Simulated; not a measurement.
Coulomb parameter of the 6d shell of neutral meitnerium in the model configuration [Rn] 5f14 6d5 7s2 7p2, as a second difference U = [E(n + 0.5) + E(n - 0.5) - 2 E(n)] / (0.5)^2 with all orbitals relaxed. "Bare": the charge of the atom changes with n. "Screened": the 7p shell takes up the change at fixed total charge, which measures U(6d,6d) + U(7p,7p) - 2 U(6d,7p). Calculated with a radial shooting solver on a logarithmic mesh with Libxc functionals: scalar-relativistic Kohn-Sham, SCAN, spin-unpolarised, spherical densities, finite nucleus; meta-GGA in the generalised Kohn-Sham scheme; Fermi nuclear charge, rms radius 6.02 fm (estimated from 0.836 A^(1/3) + 0.57 fm).

| case | configuration | E - E(n) (eV) |
|---|---|---|
| start | [Rn] 5f14 6d5 7s2 7p2 | 0.000 |
| bare +0.5 | [Rn] 5f14 6d5.5 7s2 7p2 | -5.041 |
| bare -0.5 | [Rn] 5f14 6d4.5 7s2 7p2 | 7.247 |
| screened +0.5 | [Rn] 5f14 6d5.5 7s2 7p1.5 | -4.265 |
| screened -0.5 | [Rn] 5f14 6d4.5 7s2 7p2.5 | 4.774 |

U(bare) = 8.822 eV, U(screened by 7p) = 2.035 eV, against the Slater integral F0(6d,6d) = 13.449 eV with frozen orbitals. The step up makes a negative ion, whose loosely bound charge lowers the bare value.

Cost: 5 timed runs behind this needed 0.17 to 0.18 s of wall time each (median 0.18 s), on one thread of Arm Neoverse V2. The hosts were shared with other jobs, which can slow a run.
